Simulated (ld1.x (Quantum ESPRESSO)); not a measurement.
# Lr (Z = 103) TM: all-electron and pseudo phase curves

- Element: lawrencium
- Generator: ld1.x (Quantum ESPRESSO) 7.5
- Type: norm-conserving Troullier–Martins (Kleinman–Bylander form)
- Functional: PBE
- Relativity: scalar-relativistic
- Frozen core: [Xe] 4f14 5d10 5f14
- Valence charge: 11
- Reference configuration: 6s2 6p6 6d1 7s2 7p0
- Partial waves: 6p (bound): rc 1.55 bohr; 6d (bound): rc 2.45 bohr; 6s (bound): rc 1.40 bohr
- Local potential: the s channel
- Core correction: Bessel-smoothed model core inside 1.15 bohr

Occupied shells without a wave of their own: 7s. They enter only through the test configuration that unscreens the potential, and ld1.x also counts them in the model core charge.

The phase is arctan(r·u′/u) with u = r·R(r), unwrapped; energies in Ry, scanned from -7 to 5 Ry. A pole is an energy at which the radial function vanishes at the test radius. The pseudo phase is shifted by a multiple of π to meet the all-electron one at the reference energy, and phase errors are pseudo minus all-electron; the curves can meet again beyond the range given. Levels narrower than the energy grid can be missing from the lists of poles.

| channel | radius (bohr) | reference energy (Ry) | poles, all-electron | poles, pseudo | unbroken range about the reference energy with phases within 0.05 rad | phase error 1 Ry above the reference energy (rad) |
| --- | --- | --- | --- | --- | --- | --- |
| s | 2.64 | -5.22 | -5.18, 2.82 | -5.18, 2.54 | below -0.6 | -0.000 |
| p | 2.64 | -2.19 | -1.94 | -1.94 | below 1.1 | -0.001 |
| d | 2.64 | -0.10 | 1.21 | 1.20 | below 3.2 | -0.002 |

ld1.x takes every shell without a wave as core, so the model core holds the 7s electrons as well and exchange and correlation see them twice. This cancels in the reference configuration, but the file is broken for other ones, and its errors say nothing about a proper core correction.

Phases in the p channel:

```tsv
E (Ry)	all-electron	pseudo
-7.00	1.416	1.416
-6.74	1.413	1.413
-6.48	1.409	1.409
-6.22	1.404	1.404
-5.96	1.400	1.400
-5.70	1.395	1.395
-5.44	1.389	1.389
-5.18	1.383	1.383
-4.92	1.375	1.375
-4.66	1.367	1.367
-4.40	1.357	1.357
-4.14	1.346	1.346
-3.88	1.331	1.331
-3.62	1.312	1.312
-3.36	1.286	1.286
-3.10	1.244	1.244
-2.84	1.164	1.164
-2.58	0.927	0.926
-2.32	-0.644	-0.645
-2.06	-1.478	-1.478
-1.80	-1.631	-1.631
-1.54	-1.698	-1.699
-1.28	-1.742	-1.743
-1.02	-1.778	-1.779
-0.76	-1.811	-1.812
-0.50	-1.846	-1.848
-0.24	-1.886	-1.889
0.02	-1.934	-1.938
0.28	-1.995	-2.003
0.54	-2.080	-2.092
0.80	-2.204	-2.225
1.06	-2.400	-2.441
1.32	-2.723	-2.799
1.58	-3.200	-3.310
1.84	-3.687	-3.783
2.10	-4.022	-4.088
2.36	-4.225	-4.271
2.62	-4.352	-4.387
2.88	-4.437	-4.465
3.14	-4.498	-4.522
3.40	-4.544	-4.565
3.66	-4.580	-4.599
3.92	-4.609	-4.627
4.18	-4.633	-4.650
4.44	-4.654	-4.671
4.70	-4.672	-4.689
4.96	-4.688	-4.706
```

Cost: the run behind this took 3.5 s on one thread (processor not recorded).
